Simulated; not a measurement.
H$_{4}$Ge, singlet, at a GFN2-xTB geometry; the program with PBE/3-21G.

This input is right and runs as meant.

Input for the program:
Input:
```yaml
crystal:
  periodic: [false, false, false]
  atoms:
    - {symbol: Ge, position_ang: [0.00000000, -0.00000000, 0.00000000]}
    - {symbol: H, position_ang: [-0.59006963, -0.86482524, -1.04966053]}
    - {symbol: H, position_ang: [0.55512279, -0.84636567, 1.08323401]}
    - {symbol: H, position_ang: [-1.04872747, 0.88859607, 0.55539157]}
    - {symbol: H, position_ang: [1.08367430, 0.82259483, -0.58896505]}
basis:
  gaussian:
    orbitals: 3-21G.json
hamiltonian:
  xc: pbe
```
The basis file holds 3-21G in the JSON format of the Basis Set Exchange.

It converges to -2068.97946 Eh.

Edit:
```diff
   xc: pbe
+scf:
+  occupations: {method: fixed}
```

Q: What does the program do after this edit?

A: A plane-wave key was typed in a Gaussian-basis run. The program stops before any SCF cycle: `Error: invalid value for 'basis.gaussian': such a run doesn't read scf.occupations; remove what it names`.

Edit:
```diff
   xc: pbe
+accuracy: tight
```

Q: Predict the outcome of the edited job.

A: accuracy has a value that isn't offered. The program stops before any SCF cycle: `Error: YAML parse error: error: line 14 column 1: unknown variant 'tight', expected one of low, medium, high`.

Edit:
```diff
 crystal:
-  periodic: [false, false, false]
   atoms:
```

Q: What happens when this is run?

A: periodic was left out. The program stops before any SCF cycle: `Error: YAML parse error: error: line 2 column 3: crystal: missing field 'lattice' (a structure is typed as 'lattice' and 'atoms', a molecule's as 'atoms' in Å alone, or read from a run's directory, 'checkpoint')`.

Edit:
```diff
-    - {symbol: H, position_ang: [-0.59006963, -0.86482524, -1.04966053]}
+    - {symbol: H, position_ang: [-0.17702089, -0.25944757, -0.31489816]}
```

Q: What happens when this is run?

A: Two atoms were placed far too close. The run ends without an error, but with the wrong result: -2065.06951 Eh against -2068.97946 Eh for the correct input (3.91 Eh).
